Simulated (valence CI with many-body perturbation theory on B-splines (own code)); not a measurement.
## Ds LX: calculated level list

Computed by relativistic CI+MBPT: five valence electrons over a frozen Dirac-Fock core [Kr] 4d10, a basis of 7 s, 7 p, 7 d, 7 f, 4 g, 2 h functions for each j, with the one-electron correlation potential Σ1, the two-electron term Σ2, the three-electron term Σ3, Breit, model QED; selected CI, second order for the rest, scaled by the run's own slope (own B-spline code, finite nucleus).

The last digits are not significant, and no measured levels were compared; by estimate large intervals hold to a few tenths of a per cent, small ones and those within an open d or f shell to about a per cent. Among the levels kept, up to 960 cm⁻¹ of a level comes from second order outside the variational space, and about a tenth of that is noise between levels of different J, which matters for small intervals. Only levels of the ground parity were solved; by the run's estimate the other parity begins above the list, which can be wrong where configurations are misplaced. The start configuration was taken from a lighter ion of the sequence.

Levels 91 to 135 of 192, with energies above the lowest level, (4f5/2^5) J=5/2. "Leading %" is the weight of the configuration and term that name the level; weights of strongly mixed levels are sums over their largest components and can fall short. In the jj column 3d3/2^4 stands for four electrons in 3d with j = 3/2. Lifetimes count E1, E2, E3, M1 and M2 decay at the calculated energies, and are blank where another channel may lead or the interval is too uncertain; long ones can be off by a factor of two.

```tsv
No.	Configuration	Term	J	E (eV)	Leading %	Lifetime	g	Leading jj
91	4f5	4H°	7/2	122.73	29	773 ns	0.957	4f5/2^2 4f7/2^3 (94 %)
92	4f5	2O°	23/2	123.02	100	5.52 μs	1.033	4f5/2^2 4f7/2^3 (100 %)
93	4f5	2H°	11/2	123.29	38	1.30 μs	1.031	4f5/2^2 4f7/2^3 (97 %)
94	4f5	6P°	3/2	123.55	28	789 ns	1.437	4f5/2^2 4f7/2^3 (93 %)
95	4f5	4F°	5/2	123.74	28	1.02 μs	1.070	4f5/2^2 4f7/2^3 (93 %)
96	4f5	2L°	15/2	123.85	41	1.23 μs	1.046	4f5/2^2 4f7/2^3 (98 %)
97	4f5	2F°	5/2	124.35	31	1.65 μs	0.945	4f5/2^3 4f7/2^2 (52 %)
98	4f5	4F°	9/2	124.83	30	1.39 μs	1.070	4f5/2^2 4f7/2^3 (95 %)
99	4f5	4I°	13/2	125.53	52	1.80 μs	1.071	4f5/2^2 4f7/2^3 (97 %)
100	4f5	2F°	7/2	126.07	38	1.53 μs	1.059	4f5/2^2 4f7/2^3 (96 %)
101	4f5	2F°	5/2	127.18	19	1.10 μs	1.118	4f5/2^2 4f7/2^3 (82 %)
102	4f5	2L°	17/2	127.38	85		1.047	4f5/2^2 4f7/2^3 (98 %)
103	4f5	4I°	9/2	127.42	34	947 ns	0.974	4f5/2^2 4f7/2^3 (92 %)
104	4f5	2G°	7/2	127.53	45	1.98 μs	0.997	4f5/2^2 4f7/2^3 (94 %)
105	4f5	2H°	11/2	127.69	32	1.21 μs	1.029	4f5/2^2 4f7/2^3 (95 %)
106	4f5	4F°	3/2	127.75	32	1.33 μs	0.990	4f5/2^2 4f7/2^3 (96 %)
107	4f5	4H°	13/2	128.07	43	1.58 μs	1.091	4f5/2^2 4f7/2^3 (97 %)
108	4f5	2I°	11/2	128.34	45	1.60 μs	1.013	4f5/2^2 4f7/2^3 (98 %)
109	4f5	2K°	15/2	129.92	51	1.69 μs	1.063	4f5/2^2 4f7/2^3 (96 %)
110	4f5	4G°	9/2	130.48	29	1.33 μs	1.050	4f5/2^2 4f7/2^3 (93 %)
111	4f5	4G°	7/2	131.51	32	930 ns	1.185	4f5/2^2 4f7/2^3 (96 %)
112	4f5	2F°	5/2	132.49	56		1.007	4f5/2^2 4f7/2^3 (90 %)
113	4f5	2K°	13/2	132.72	26	1.04 μs	1.033	4f5/2^2 4f7/2^3 (97 %)
114	4f5	4H°	7/2	133.19	26	866 ns	1.131	4f5/2^2 4f7/2^3 (94 %)
115	4f5	2I°	11/2	133.24	41	1.60 μs	1.052	4f5/2^2 4f7/2^3 (94 %)
116	4f5	2M°	17/2	133.38	50	1.97 μs	1.045	4f5/2^2 4f7/2^3 (98 %)
117	4f5	2H°	9/2	133.68	52	2.05 μs	0.993	4f5/2^2 4f7/2^3 (94 %)
118	4f5	2I°	13/2	134.71	39	2.28 μs	1.042	4f5/2^2 4f7/2^3 (97 %)
119	4f5	2P°	1/2	135.28	58	1.61 μs	1.097	4f5/2^2 4f7/2^3 (99 %)
120	4f5	2M°	19/2	135.71	94		1.039	4f5/2^2 4f7/2^3 (98 %)
121	4f5	2F°	5/2	136.05	47	1.16 μs	1.022	4f5/2^2 4f7/2^3 (86 %)
122	4f5	2K°	15/2	136.45	72		1.062	4f5/2^2 4f7/2^3 (96 %)
123	4f5	4H°	11/2	137.95	37	1.85 μs	1.064	4f5/2^2 4f7/2^3 (97 %)
124	4f5	4F°	3/2	138.16	50	793 ns	0.868	4f5/2^2 4f7/2^3 (99 %)
125	4f5	4F°	9/2	138.18	36	1.06 μs	1.111	4f5/2^2 4f7/2^3 (97 %)
126	4f5	2H°	9/2	139.29	38	1.48 μs	1.048	4f5/2^2 4f7/2^3 (90 %)
127	4f5	2P°	1/2	140.28	45	1.03 μs	0.687	4f5/2^2 4f7/2^3 (91 %)
128	4f5	2D°	3/2	141.02	57	1.35 μs	1.023	4f5/2^2 4f7/2^3 (87 %)
129	4f5	2F°	7/2	141.44	42	1.97 μs	1.023	4f5/2^2 4f7/2^3 (92 %)
130	4f5	4I°	11/2	141.83	50	1.08 μs	1.007	4f5/2^2 4f7/2^3 (97 %)
131	4f5	4D°	5/2	142.26	32	785 ns	1.142	4f5/2^2 4f7/2^3 (90 %)
132	4f5	4I°	15/2	142.74	47	1.14 μs	1.069	4f5/2^2 4f7/2^3 (94 %)
133	4f5	2I°	13/2	142.74	44		1.016	4f5/2^2 4f7/2^3 (97 %)
134	4f5	2G°	7/2	144.42	42	1.46 μs	0.981	4f5/2^2 4f7/2^3 (97 %)
135	4f5	2H°	9/2	145.07	42	1.31 μs	1.039	4f5/2^2 4f7/2^3 (97 %)
```

Where two levels of one J and parity lie close, their mixing, g and order are uncertain.

Timing: the calculation behind this took 5.5 min (wall time) on one thread of Intel Xeon at 2.3 GHz. The host was shared with other jobs.
